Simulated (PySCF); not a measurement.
$^{29}$Si chemical shifts

PySCF 2.14 calculation with σ from GIAO-PBE0/pcSseg-1 and GFN2-xTB geometry; equivalent nuclei averaged, in vacuum, one conformer, non-relativistic.

Shieldings were converted by a linear fit to measured shifts: $^{29}$Si (scatter 8.9 ppm rms, 25.8 ppm with the 6 outliers that the fit left out vs TMS, solution or neat liquid). A few per cent of atoms miss by over 2 rms, more outside the fitted compound classes.

**Question.** Give the $^{29}$Si shifts of `N[SiH](N)N[SiH2]O`, `N#CC1=C[SiH2][C@@H]1F`.

**Answer.** 
| compound | environment | δ (ppm) |
| --- | --- | --- |
| [NH2:1][SiH:2]([NH2:3])[NH:4][SiH2:5][OH:6] | Si5: silicon bonded to N, O, 2 H | -29.2 |
| [NH2:1][SiH:2]([NH2:3])[NH:4][SiH2:5][OH:6] | Si2: silicon bonded to 3 N, H | -34.5 |
| N#CC1=C[SiH2][C@@H]1F | silicon bonded to 2 C, 2 H, in a 4-membered ring | -33.8 |

**Question.** Order these by $^{29}$Si shift, lowest first.
A. C#Cp1c(C)ccc1[SiH3]
B. Cc1csc(S(=O)(=O)Cl)c1[SiH3]
C. C=Cc1cc([SiH3])ccp1
D. F[C@@H]1[SiH2]SCS[C@H]1F

**Answer.** B (-81.1 ppm, silicon bonded to C, 3 H), A (-71.7 ppm, silicon bonded to C, 3 H), C (-60.0 ppm, silicon bonded to C, 3 H), D (-38.3 ppm, silicon bonded to C, S, 2 H, in a 6-membered ring).

Run times: 6 timed runs behind this (PBE0/pcSseg-1 NMR shielding; inputs of 11 to 18 atoms) took 19 to 91 s of wall time each (median 45 s), on one thread of various AMD EPYC, Arm Neoverse and Intel Xeon processors (where recorded). Some hosts were shared with other jobs, which can slow a run.
